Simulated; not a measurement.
The numbers below are computed, except where a source is named.
Rn4+, 82 electrons, occupied as [Hg] 6p2. Level of theory: Dirac Kohn-Sham, LDA (Slater exchange, Perdew-Wang correlation), spin-unpolarised, spherical densities, finite nucleus; open shells are shared between the two j in proportion to 2j + 1; Fermi nuclear charge, rms radius 5.6915 fm (a radial shooting solver on a logarithmic mesh with Libxc functionals).

Normalised radial functions P(r) = r R(r) (large component), r in bohr:

r            6p1/2
0.0006805   0.0046
0.000915    0.0061
0.00123     0.0081
0.001654    0.0110
0.002224    0.0149
0.00299     0.0205
0.004019    0.0285
0.005404    0.0397
0.007265    0.0552
0.009768    0.0756
0.01313     0.1006
0.01766     0.1270
0.02374     0.1467
0.03217     0.1442
0.04326     0.0998
0.05816     0.0025
0.07819    -0.1252
0.1051     -0.2069
0.1413     -0.1412
0.19        0.0837
0.2555      0.2838
0.3435      0.1966
0.4618     -0.1754
0.6209     -0.4473
0.8347     -0.2468
1.131       0.3380
1.521       0.7904
2.045       0.8028
2.749       0.4822
3.696       0.1665
4.97        0.0292
6.682       0.0022

6p1/2: eigenvalue -49.041 eV, 4 radial nodes at r = 0.0585, 0.173, 0.407, 0.959 bohr, <r> = 1.95 bohr, 90 % of the charge inside 2.78 bohr.

Timing: the calculation behind this took 0.1 s on one thread (processor not recorded).
